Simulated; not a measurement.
Isoelectronic series with 12 electrons, each ion in its NIST ground configuration. Method: Dirac Kohn-Sham, PBE, spin-unpolarised, spherical densities, finite nucleus; Fermi nuclear charge, rms radius of each element as measured or else 0.836 A^(1/3) + 0.57 fm; computed with a radial shooting solver on a logarithmic mesh with Libxc functionals. Total energies (hartree) and orbital eigenvalues (eV):

| ion | configuration | E (hartree) | 3s1/2 | 2p3/2 |
|---|---|---|---|---|
| Mg | [Ne] 3s2 | -200.27986 | -4.7054 | -46.5123 |
| Ca8+ | [Ne] 3s2 | -658.16393 | -178.7046 | -497.0650 |
| Ni16+ | [Ne] 3s2 | -1393.52268 | -554.1923 | -1388.677 |
| Kr24+ | [Ne] 3s2 | -2413.39167 | -1132.323 | -2718.494 |
| Ru32+ | [Ne] 3s2 | -3728.29479 | -1920.038 | -4488.722 |
| Te40+ | [Ne] 3s2 | -5352.65157 | -2927.546 | -6703.069 |
| Nd48+ | [Ne] 3s2 | -7305.7177 | -4168.767 | -9366.462 |
| Er56+ | [Ne] 3s2 | -9612.9134 | -5662.262 | -12485.00 |
| Os64+ | [Ne] 3s2 | -12308.2163 | -7432.855 | -16065.93 |
| Po72+ | [Ne] 3s2 | -15437.2486 | -9513.904 | -20117.67 |
| U80+ | [Ne] 3s2 | -19062.1111 | -11950.76 | -24649.79 |
| Fm88+ | [Ne] 3s2 | -23273.1648 | -14808.29 | -29672.78 |

Estimate the row of Hs96+ ([Ne] 3s2).

Answer. E (hartree) -28199.6397; 3s1/2 -18178.51; 2p3/2 -35198.12.

Time and hardware: 13 timed runs behind this took 0.05 to 0.06 s of wall time each (median 0.05 s), on one thread (processor not recorded).
